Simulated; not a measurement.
Species: Pu71+. Configuration: [Ar] 3d5. Method: Dirac Kohn-Sham, PBE, spin-unpolarised, spherical densities, finite nucleus; open shells fill j = l - 1/2 first; Fermi nuclear charge, rms radius 5.8948 fm; computed with a radial shooting solver on a logarithmic mesh with Libxc functionals.

Unscreened Slater integrals over Kohn-Sham orbitals (hartree). Large and small components are both included.

| integral | value |
|---|---|
| F0(3d5/2,3d5/2) | 7.0500 |
| F2(3d5/2,3d5/2) | 3.6539 |
| F4(3d5/2,3d5/2) | 2.3661 |
| F0(3d5/2,3d3/2) | 7.1829 |
| F2(3d5/2,3d3/2) | 3.6913 |
| G2(3d5/2,3d3/2) | 3.5681 |
| G4(3d5/2,3d3/2) | 2.3086 |
| F0(3d5/2,3p3/2) | 6.5225 |
| F2(3d5/2,3p3/2) | 3.1020 |
| G1(3d5/2,3p3/2) | 3.2009 |
| G3(3d5/2,3p3/2) | 2.1679 |
| F0(3d5/2,3p1/2) | 6.9723 |
| G3(3d5/2,3p1/2) | 2.5010 |
| F0(3d3/2,3d3/2) | 7.3273 |
| F2(3d3/2,3d3/2) | 3.7424 |
| F0(3d3/2,3p3/2) | 6.6270 |
| F2(3d3/2,3p3/2) | 3.0822 |
| G1(3d3/2,3p3/2) | 3.0948 |
| G3(3d3/2,3p3/2) | 2.0943 |
| F0(3d3/2,3p1/2) | 7.1036 |
| G1(3d3/2,3p1/2) | 3.8823 |
| F0(3p3/2,3p3/2) | 6.2260 |
| F2(3p3/2,3p3/2) | 3.0735 |
| F0(3p3/2,3p1/2) | 6.5860 |
| G2(3p3/2,3p1/2) | 3.0186 |
| F0(3p1/2,3p1/2) | 7.0523 |

The calculation behind this took 0.09 s of wall time on one thread (processor not recorded).
